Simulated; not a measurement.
Reactions of CH$_{7}$NOSi$_{2}$ (`NC1O[SiH]1[SiH3]`).

Program: an electronic-structure code. Geometries: PBE0-D4/def2-TZVP. ΔE: electronic, gas phase. CBS: MP2 limit from def2 TZ/QZ plus the TZ coupled-cluster correction, frozen cores. This one scheme is used for every species. DFT in def2-TZVPP. Elements past krypton have def2 core potentials. For Sn outer-core shells are correlated without core-valence functions, which leaves a few kJ/mol of doubt a bond. Each species was taken in one conformer, which may not be the lowest.

| reaction | HF/CBS(def2) (kJ/mol) | r2SCAN-D4 (kJ/mol) | ωB97M-V (kJ/mol) | B2PLYP (kJ/mol) | CCSD(T)/CBS(def2) (kJ/mol) |
| --- | --- | --- | --- | --- | --- |
| `N[C@H]1O[Si@@H]1[SiH3]` + `N[SiH](N)Cl` → `N[SiH](Cl)N[SiH3]` + `NC1O[SiH2]1` | -65 | -43 | -55 | -51 | -51 |
| `N[C@H]1O[Si@@H]1[SiH3]` → `N=C([SiH3])O[SiH3]` | -142 | -85 | -100 | -103 | -96 |
| `N[C@H]1O[Si@@H]1[SiH3]` → `[SiH3]N[SiH]1CO1` | -192 | -153 | -168 | -165 | -167 |
| `N[C@H]1O[Si@@H]1[SiH3]` + `OB(O)F` → `OB(F)O[SiH3]` + `NC1O[SiH2]1` | -115 | -78 | -89 | -90 | -85 |
| `N[C@H]1O[Si@@H]1[SiH3]` + `[SnH4]` → `[SiH3][SnH3]` + `NC1O[SiH2]1` | -29 | -22 | -27 | -26 | -29 |
| `N[C@H]1O[Si@@H]1[SiH3]` + `N=C1C[SiH2]1` → `[SiH3]/N=C1\C[SiH2]1` + `NC1O[SiH2]1` | -46 | -27 | -35 | -35 | -31 |
| `N[C@H]1O[Si@@H]1[SiH3]` + H₂ → `[SiH3][SiH]1CO1` + NH₃ | -82 | -56 | -62 | -64 | -64 |
| `N[C@H]1O[Si@@H]1[SiH3]` + H₂ → SiH₄ + `NC1O[SiH2]1` | -50 | -11 | -23 | -25 | -17 |

Largest T1 diagnostic: 0.015, for `[SiH3][SiH]1CO1`.

Wall times of runs on species here (2 to 12 atoms): PBE0-D4/def2-TZVPP single point (16 runs), 0.05 to 6 s each; B97M-V/def2-TZVPP single point (12 runs), 0.15 to 19 s each; PBE0-D4/def2-TZVP relaxation (16 runs), 0.15 to 90 s each; PBE0-D4/def2-TZVP vibrational analysis (12 runs), 0.15 s to 4.2 min each. They ran on 2 to 4 threads of various AMD EPYC, Arm Neoverse and Intel Xeon processors (where recorded). Some hosts were shared with other jobs. The program was a development build.
